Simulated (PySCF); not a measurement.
C2H3O3, charge -1, singlet, geometry from GFN2-xTB (a state made from the parent by changing its charge) (in this run its highest filled SCF level lies above zero, so its values depend strongly on the basis, on diffuse functions most of all), atoms displaced at random by about 0.08 Å a coordinate; B3LYP/STO-3G, gradient (PySCF).

Input for PySCF:
```python
from pyscf import gto, scf, dft

mol = gto.Mole()
mol.atom = '''
    C    -1.71108122   -0.14092126    0.04426230
    O    -0.58565711   -0.70722054   -0.28049471
    C     0.59211171    0.09985196    0.06755502
    O     1.63633363   -0.38153694   -0.25614004
    O     0.47932548    1.06474840    0.29865652
    H    -1.54944047    0.83871313    0.21258975
    H    -2.28347672   -0.55398354    0.74172223
    H    -2.26654850   -0.25071178   -0.94207582
'''
mol.basis = 'sto-3g'
mol.charge = -1
mol.verbose = 4
mol.build()

mf = dft.RKS(mol)
mf.xc = 'b3lyp'
mf.grids.level = 1
mf.kernel()
g = mf.nuc_grad_method()
g.grid_response = True
grad = g.kernel()
```

Output, abridged:

```
PySCF version 2.14.0

[INPUT] verbose = 4
[INPUT] num. atoms = 8
[INPUT] num. electrons = 40
[INPUT] charge = -1
[INPUT] spin (= nelec alpha-beta = 2S) = 0
[INPUT] symmetry False subgroup None
[INPUT] Mole.unit = angstrom
[INPUT] Symbol           X                Y                Z      unit          X                Y                Z       unit  Magmom
[INPUT]  1 C     -1.711081220000  -0.140921260000   0.044262300000 AA   -3.233474882687  -0.266302586529   0.083643624643 Bohr   0.0
[INPUT]  2 O     -0.585657110000  -0.707220540000  -0.280494710000 AA   -1.106731540804  -1.336453130267  -0.530058181289 Bohr   0.0
[INPUT]  3 C      0.592111710000   0.099851960000   0.067555020000 AA    1.118928967048   0.188692857401   0.127660486140 Bohr   0.0
[INPUT]  4 O      1.636333630000  -0.381536940000  -0.256140040000 AA    3.092222409115  -0.721000323005  -0.484034525135 Bohr   0.0
[INPUT]  5 O      0.479325480000   1.064748400000   0.298656520000 AA    0.905793881726   2.012082867569   0.564379028116 Bohr   0.0
[INPUT]  6 H     -1.549440470000   0.838713130000   0.212589750000 AA   -2.928018134617   1.584938112777   0.401736404390 Bohr   0.0
[INPUT]  7 H     -2.283476720000  -0.553983540000   0.741722230000 AA   -4.315145612620  -1.046877168117   1.401651875202 Bohr   0.0
[INPUT]  8 H     -2.266548500000  -0.250711780000  -0.942075820000 AA   -4.283155913044  -0.473776600402  -1.780265288375 Bohr   0.0

nuclear repulsion = 185.971730568912
number of shells = 18
number of NR pGTOs = 84
number of NR cGTOs = 28
basis = sto-3g
ecp = {}

******** <class 'pyscf.dft.rks.RKS'> ********
method = RKS
initial guess = minao
damping factor = 0
level_shift factor = 0
DIIS = <class 'pyscf.scf.diis.CDIIS'>
diis_start_cycle = 1
diis_space = 8
diis_damp = 0
SCF conv_tol = 1e-09
SCF conv_tol_grad = None
SCF max_cycles = 50
direct_scf = True
direct_scf_tol = 1e-13
XC library pyscf.dft.libxc version 7.1.2
    S. Lehtola, C. Steigemann, M. J. T. Oliveira, and M. A. L. Marques,  SoftwareX 7, 1–5 (2018)
XC functionals = b3lyp
    P. J. Stephens, F. J. Devlin, C. F. Chabalowski, and M. J. Frisch,  J. Phys. Chem. 98, 11623 (1994)
radial grids:
    Treutler-Ahlrichs [JCP 102, 346 (1995); DOI:10.1063/1.469408] (M4) radial grids

becke partition: Becke, JCP 88, 2547 (1988); DOI:10.1063/1.454033
pruning grids: <function nwchem_prune>
grids dens level: 1
symmetrized grids: False
atomic radii adjust function: <function treutler_atomic_radii_adjust>
small_rho_cutoff = 0
Set gradient conv threshold to 3.16228e-05
Initial guess from minao.
tot grids = 33320
init E= -301.231547260567
  HOMO = -0.310800098611253  LUMO = 0.0825122014148134  gap/eV = 10.70257
cycle= 1 E= -298.936531750957  delta_E=  2.3  |g|= 0.856  |ddm|= 4.11
  HOMO = 0.372518094155912  LUMO = 0.531902678993334  gap/eV = 4.33708
cycle= 2 E= -298.845207858807  delta_E= 0.0913  |g|=  1.1  |ddm|= 2.45
  HOMO = 0.216350200647848  LUMO = 0.567965718662102  gap/eV = 9.56795
cycle= 3 E= -299.124215901093  delta_E= -0.279  |g|= 0.365  |ddm|= 1.67
  HOMO = 0.238876305699252  LUMO = 0.560728367535574  gap/eV = 8.75804
cycle= 4 E= -299.162690505504  delta_E= -0.0385  |g|= 0.0561  |ddm|= 0.562
  HOMO = 0.229163248704121  LUMO = 0.557149552995798  gap/eV = 8.92496
cycle= 5 E= -299.163486755683  delta_E= -0.000796  |g|= 0.0219  |ddm|= 0.0939
  HOMO = 0.225988161060148  LUMO = 0.556375464122599  gap/eV = 8.99030
cycle= 6 E= -299.163630973811  delta_E= -0.000144  |g|= 0.00194  |ddm|= 0.0335
  HOMO = 0.226318278049728  LUMO = 0.556714549206871  gap/eV = 8.99054
cycle= 7 E= -299.163632070251  delta_E= -1.1e-06  |g|= 0.000511  |ddm|= 0.00301
  HOMO = 0.226423957305971  LUMO = 0.556798877994156  gap/eV = 8.98996
cycle= 8 E= -299.163632148836  delta_E= -7.86e-08  |g|= 8.44e-05  |ddm|= 0.000763
  HOMO = 0.226413635320076  LUMO = 0.556780986298864  gap/eV = 8.98975
cycle= 9 E= -299.16363215117  delta_E= -2.33e-09  |g|= 9.48e-06  |ddm|= 0.000139
  HOMO = 0.226416813915915  LUMO = 0.556781618676891  gap/eV = 8.98968
cycle= 10 E= -299.163632151205  delta_E= -3.48e-11  |g|= 6.87e-07  |ddm|= 1.92e-05
  HOMO = 0.226416707902021  LUMO = 0.556781723151758  gap/eV = 8.98969
Extra cycle  E= -299.163632151204  delta_E= 5.68e-13  |g|= 8.96e-07  |ddm|= 2.71e-06
converged SCF energy = -299.163632151204

******** <class 'pyscf.grad.rks.Gradients'> for <class 'pyscf.dft.rks.RKS'> ********
unit = Eh/Bohr
grid_response = True
--------------- RKS gradients ---------------
         x                y                z
0 C     0.0615428448    -0.0050408532     0.1295305459
1 O    -0.0877547620     0.1358981896     0.0208648160
2 C    -0.1032563677     0.8018766237     0.2167522266
3 O    -0.1794950782     0.1730353035     0.0593627744
4 O     0.2118347069    -1.0305666874    -0.2869965152
5 H    -0.0057543522    -0.1087512991    -0.0267745024
6 H     0.0719861753     0.0513746181    -0.0966799877
7 H     0.0308968330    -0.0178258952    -0.0160593576
----------------------------------------------
```
